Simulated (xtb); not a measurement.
xtb input:

```bash
xtb mol.xyz --gfn 2 --ohess tight --chrg -1 --uhf 0
```
mol.xyz:
```
8

F     -2.07580028    -0.91959812     0.53765751
C     -0.84575441    -0.32066863     0.23566100
C     -0.73982113     0.94215703    -0.20082795
S      0.96374231     1.09131967    -0.50067755
C      1.46209469    -0.48653946    -0.00892142
C      0.28366956    -1.19522243     0.38349537
H      2.44177988    -0.87740757     0.00096120
H      0.25095738    -2.21803403     0.71597676
```

### Question
What final total energy does it print?

### Answer
-17.68992 Eh (GFN2-xTB).
